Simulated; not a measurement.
Reactions of `CC[SiH2]P`.

Calculated with an electronic-structure code (gas phase, PBE0-D4/def2-TZVP geometries, no zero-point term in ΔE). CCSD(T)/CBS adds triple-zeta CCSD(T) − MP2 to the extrapolated MP2 energy (def2 sets, frozen cores). This one scheme is used for every species. def2 core potentials past Kr. For Ga, Ge, Sb, Se outer-core shells are correlated without core-valence functions, which leaves a few kJ/mol of doubt a bond. Scalar relativity is left out up to krypton. One conformer a species, not always the lowest.

| reaction | MP2/CBS(def2) (kJ/mol) | HF/CBS(def2) (kJ/mol) |
| --- | --- | --- |
| `CC[SiH2]P` + `O[SiH2]O` → `O[SiH2]OP` + `CC[SiH3]` | 41 | 9 |
| `CC[SiH2]P` + `[GaH3]` → `[PH2][GaH2]` + `CC[SiH3]` | -32 | -35 |
| `CC[SiH2]P` + H₂Se → `P[SiH2][SeH]` + `CC` | -77 | -77 |
| `CC[SiH2]P` + `N#[C][GeH2][SH]` → `[PH2][GeH2][SH]` + `CC[SiH2]C#N` | -34 | -35 |
| `CC[SiH2]P` + `CSC` → `CSP` + `CC[SiH2]C` | -34 | -35 |
| `CC[SiH2]P` + H–F → `F[SiH2]P` + `CC` | -130 | -167 |
| `CC[SiH2]P` + H₂ → `C[SiH2]P` + CH₄ | -74 | -99 |
| `CC[SiH2]P` + `C[SiH2]C#N` → `N#C[SiH2]P` + `CC[SiH2]C` | 10 | 10 |
| `CC[SiH2]P` + `C[SeH]` → `C[Se]P` + `CC[SiH3]` | -3 | -6 |
| `CC[SiH2]P` + `[NH2][SbH][OH]` → `C[O][SbH][NH2]` + `C[SiH2]P` | 46 | 31 |

Give the CCSD(T)/CBS values in the same order. (Best estimate.)

The program gave: 39, -32, -72, -33, -31, -132, -77, 9, 1, 42 kJ/mol.

Largest T1 diagnostic: 0.014, for `[NH2][SbH][OH]`.

Wall-clock times of runs on species here (2 to 14 atoms): PBE0-D4/def2-TZVP relaxation (26 runs), 0.15 to 41 s each; PBE0-D4/def2-TZVP vibrational analysis (25 runs), 0.15 s to 2.8 min each. They ran on 2 to 4 threads of various AMD EPYC, Arm Neoverse and Intel Xeon processors (where recorded). Some hosts were shared with other jobs. The program was a development build.
